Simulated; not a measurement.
Results of a calculation; reference values are marked as such.
Q: Ionisation of Cf, [Rn] 5f10 7s2, to Cf+, [Rn] 5f10 7s1, under several functionals. Dirac Kohn-Sham, spin-unpolarised, spherical densities, point nucleus; open shells fill j = l - 1/2 first; a radial shooting solver on a logarithmic mesh with Libxc functionals. Known Delta-SCF values: BLYP 6.592 eV; PBEsol 6.630 eV; LDA (Slater exchange, Perdew-Zunger correlation) 6.871 eV. What does exchange-only PBE give, and what is its highest occupied eigenvalue?

A: 6.045 eV by Delta-SCF; the 5f7/2 eigenvalue is -2.044 eV. NIST: 6.282 eV (measured).

Beside tabulated values, note that spin-unpolarised runs miss the spin-polarisation part of the exchange energy of open shells.

Time and hardware: 10 timed runs behind this needed 0.21 to 0.24 s of wall time each (median 0.23 s), on one thread (processor not recorded).
